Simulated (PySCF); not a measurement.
## Telling isomers of C6H13NOSi apart by NMR

Method: structure optimised with GFN2-xTB, shielding tensors at PBE0/pcSseg-1 (GIAO), in PySCF 2.14.0 with density-fitted response routines (gas phase, relativity neglected, one computed conformer, averaged over atoms made equivalent by symmetry, fast rotation or ring inversion).

Chemical shifts δ = σref − σ; $^{1}$H (σ = 31.72 ppm), $^{13}$C (σ = 186.93 ppm) against TMS, all at this level. Where no couplings were computed, multiplicities follow the n + 1 count of equivalent neighbours, and m marks all less simple cases (inequivalent or close neighbours, rings, F or P nearby). Acid and N–H amide carbonyl carbons lie up to 10 ppm further downfield in solution (hydrogen bonding). Shifts are as computed. Against solution values, carbons near 30 ppm lie about +3 ppm off and those near 130 ppm about +5 ppm. Of 1211 compounds with measured shifts, 218 miss one by over three times the rms of a fit or turn the order of signals round; such compounds aren't used in these exercises. OH and NH positions are gas-phase values without hydrogen bonding to other molecules.

(1) Tabulate the signals of `CNC(=O)/C=C/[SiH](C)C`, `C=NC(=O)[C@@H]([SiH3])C(C)C` and their relative energies.

(2) What is the quickest way to tell CNC(=O)/C=C/[SiH](C)C from C=NC(=O)[C@@H]([SiH3])C(C)C?

Answers

(1) 
```tsv
SMILES	carbon types	δC	δH	E rel. (kcal/mol)
CNC(=O)/C=C/[SiH](C)C	1×C 2×CH 3×CH3	164.7, 153.4, 143.9, 26.5, -4.3	7.76 (m, 1H), 5.94 (d, 1H), 4.75 (m, 1H), 4.45 (br, 1H), 3.24 (d, 3H), 0.20 (d, 6H)	0.0
C=NC(=O)[C@@H]([SiH3])C(C)C	1×C 2×CH 1×CH2 2×CH3	185.2, 144.9, 46.7, 34.2, 26.0, 24.4	7.53 (d, 1H), 7.12 (d, 1H), 3.82 (d, 3H), 2.41 (m, 1H), 1.58 (m, 1H), 1.15 (d, 3H), 1.06 (d, 3H)	32.4
```

Energies are electronic energies at PBE0/pcSseg-1 on these geometries, without zero-point or thermal terms, each for the one conformer computed, which needn't be the lowest.

(2) Count the carbon signals: 5 against 6. The first has a β carbon of a C=C–C=O unit (CH) at 153.4 ppm, the second a C=N carbon (CH2) at 144.9 ppm. Their most deshielded carbons lie at 164.7 and 185.2 ppm.

Cost: of two timed runs behind this (PBE0/pcSseg-1 NMR shielding; inputs of 22 atoms), the shorter took 59 s of wall time and the longer 2.3 min, on one thread of Arm Neoverse V1 or Intel Xeon at 2.5 GHz. The hosts were shared with other jobs.
